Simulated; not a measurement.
Ionisation ladder of nickel, from Ni I to Ni VI. Each ion is in the ground configuration listed by NIST, and IE = E(next ion) - E(this ion). All-electron calculation, non-relativistic Kohn-Sham, LDA (Slater exchange, Perdew-Wang correlation), spin-polarised, spherical densities, point nucleus; open shells are filled with parallel spins first. Program: a radial shooting solver on a logarithmic mesh with Libxc functionals.

species  configuration  E (hartree)  IE, Delta-SCF (eV)  IE, NIST (eV)       kind  error (eV)
Ni I      [Ar] 3d8 4s2  -1505.60384               6.673          7.640       exp.      -0.967
Ni II         [Ar] 3d9  -1505.35860              20.078         18.169       exp.      +1.909
Ni III        [Ar] 3d8  -1504.62074              36.576          35.19       exp.      +1.389
Ni IV         [Ar] 3d7  -1503.27660              55.836           54.9  semi-emp.      +0.916
Ni V          [Ar] 3d6  -1501.22466              77.378           76.1  semi-emp.      +1.318
Ni VI         [Ar] 3d5  -1498.38106              108.31            108  semi-emp.        +0.3

Reference values: NIST Atomic Spectra Database (exp. = measured, semi-emp. = semi-empirical, theory = theoretical value adopted there). Errors are taken from the NIST values before rounding. The ionisation energy per charge of the ion left behind rises most, in proportion, at Ni II ([Ar] 3d9), from 6.673 to 10.039 eV. Against the entries that are not theoretical the mean signed error is +0.9 % and the largest -12.7 %. Open shells are spherical and high-spin; term and fine-structure splittings are not resolved.

Time and hardware: 7 timed runs behind this needed 0.08 to 2.5 s of wall time each (median 0.09 s), on one thread (processor not recorded).
